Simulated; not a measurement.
Reactions of C$_{2}$H$_{7}$GaSi, SMILES `[SiH3]C=[CH][GaH2]`.

Calculated with an electronic-structure code (gas phase, PBE0-D4/def2-TZVP geometries, no zero-point term in ΔE). CCSD(T)/CBS adds triple-zeta CCSD(T) − MP2 to the extrapolated MP2 energy (def2 sets, frozen cores). This one scheme is used for every species. Double bonds are as drawn, so ΔE can hold a change between cis and trans. For Br, Ga outer-core shells are correlated without core-valence functions, which leaves a few kJ/mol of doubt a bond. Scalar relativity is left out up to krypton. Each species was taken in one conformer, which may not be the lowest.

Problem. Order these by ΔE at CCSD(T)/CBS, lowest first. (Estimate.)
A. `[SiH3]/C=[CH]\[GaH2]` + NH₃ → `N/C=C/[SiH3]` + `[GaH3]`
B. `[SiH3]/C=[CH]\[GaH2]` + `CB(N)S` → `C[B](N)[GaH2]` + `[SiH3]/C=C\S`
C. `[SiH3]/C=[CH]\[GaH2]` + `BO` → `B[O][GaH2]` + `C=C[SiH3]`
D. `[SiH3]/C=[CH]\[GaH2]` + HBr → `[GaH2][Br]` + `C=C[SiH3]`
E. `[SiH3]/C=[CH]\[GaH2]` + H–F → `[F][GaH2]` + `C=C[SiH3]`
F. `[SiH3]/C=[CH]\[GaH2]` + `N[SiH3]` → `N[SiH2][SiH3]` + `C=[CH][GaH2]`

Solution. D (-33.9 kcal/mol), E (-22.9 kcal/mol), C (-14.8 kcal/mol), F (+0.2 kcal/mol), A (+9.0 kcal/mol), B (+28.8 kcal/mol).

Largest T1 diagnostic: 0.016, for `B[O][GaH2]`.

Wall-clock times of runs on species here (2 to 11 atoms): PBE0-D4/def2-TZVP relaxation (17 runs), 0.76 to 86 s each; PBE0-D4/def2-TZVP vibrational analysis (16 runs), 1.2 s to 5.3 min each. They ran on 2 to 4 threads of various AMD EPYC, Arm Neoverse and Intel Xeon processors (where recorded). Some hosts were shared with other jobs. The program was a development build.
